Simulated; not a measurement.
CH₄Cl₂Zn, closed shell: at the end structure of a reaction step.

Input (in.yaml):

```yaml
crystal:
  periodic: [false, false, false]
  atoms:
    - {symbol: Zn, position_ang: [-0.805892, 0.641844, -0.643901]}
    - {symbol: Cl, position_ang: [-0.369332, -2.333160, -0.931840]}
    - {symbol: Cl, position_ang: [-2.311969, 0.670429, -2.131736]}
    - {symbol: H, position_ang: [0.549836, -2.434777, -0.045197]}
    - {symbol: C, position_ang: [0.534628, 0.837002, 0.733542]}
    - {symbol: H, position_ang: [0.608901, 1.873530, 1.066400]}
    - {symbol: H, position_ang: [0.281967, 0.217338, 1.596808]}
    - {symbol: H, position_ang: [1.511762, 0.527695, 0.355924]}
basis:
  gaussian: {orbitals: def2-SVP}
hamiltonian: {xc: {name: wB97M-V}}
```

Command:

```bash
dft run in.yaml --threads 8 --pin off --events-out ev --progress --plain --max-ram 19148MiB
```

What the program printed:

```
Functional definition: wB97M-V
  name "wB97M-V"
  cite "Mardirossian & Head-Gordon, J. Chem. Phys. 144, 214110 (2016) doi:10.1063/1.4952647"
  cite "Becke, J. Chem. Phys. 107, 8554 (1997) doi:10.1063/1.475007"
  cite "Vydrov & Van Voorhis, J. Chem. Phys. 133, 244103 (2010) doi:10.1063/1.3521275"
  # Of w^i u^j: cxij and so on, Table III.
  parameter omega = 0.3/bohr
  parameter cx = 0.15
  parameter cx01 = 1.007
  parameter cx10 = 0.259
  parameter css00 = 0.443
  parameter css04 = -1.437
  parameter css10 = -4.535
  parameter css20 = -3.390
  parameter css43 = 4.278
  parameter cos00 = 1.000
  parameter cos10 = 1.358
  parameter cos20 = 2.924
  parameter cos21 = -8.812
  parameter cos60 = -1.390
  parameter cos61 = 9.142
  parameter b = 6.0
  parameter c = 0.01
  gx(w, u) = 1 - cx + cx01*u + cx10*w
  gss(w, u) = css00 + css04*u^4 + css10*w + css20*w^2 + css43*w^4*u^3
  gos(w, u) = cos00 + cos10*w + (cos20 + cos21*u)*w^2 + (cos60 + cos61*u)*w^6
  exchange = spin_sum(e_x_unif_sr(omega)*gx(b97_w, b97_u_x)) + cx*exact_x_sr(omega) + exact_x_lr(omega)
  correlation = spin_sum(e_c_pw_mod_same_spin*gss(b97_w, b97_u_same))
      + integral(e_c_pw_mod_opposite_spin*gos(b97_w_opposite, b97_u_opposite)) + vv10(b, c)
980 factors; integrals over basis functions are off by at most 1.1e-3 eV
218 factors; integrals over basis functions are off by at most 1.8e-5 eV
mean field evaluation 1: about -74544.9595 eV, gradient 4.2e1 eV
mean field evaluation 2: about -74546.1183 eV, gradient 3.9e1 eV
mean field evaluation 4: about -74548.7086 eV, gradient 1.1e0 eV
mean field evaluation 8: about -74548.8317 eV, gradient 7.4e-2 eV
mean field evaluation 16: about -74548.8318 eV, gradient 6.3e-5 eV
mean field -74548.83175289 eV, -2739.6190359055 hartree, gradient 6.3e-5 eV, S^2 0.000000; 0 other end points of the search recorded, 0 dependent functions left out
reference -74548.83180141 eV, -2739.6190376887 hartree; 37, 37 occupied and 64, 64 virtual orbitals, 980 factors
Total energy: -74548.83180141 eV, -2739.6190376887 hartree
```

The lines “mean field evaluation” count trial sets of orbitals through the whole run, from several starts and some on an approximate energy, so they need not fall steadily or lie above the final value.

The run took about 4.3 s on 8 CPU threads of an Intel Xeon (shared host).
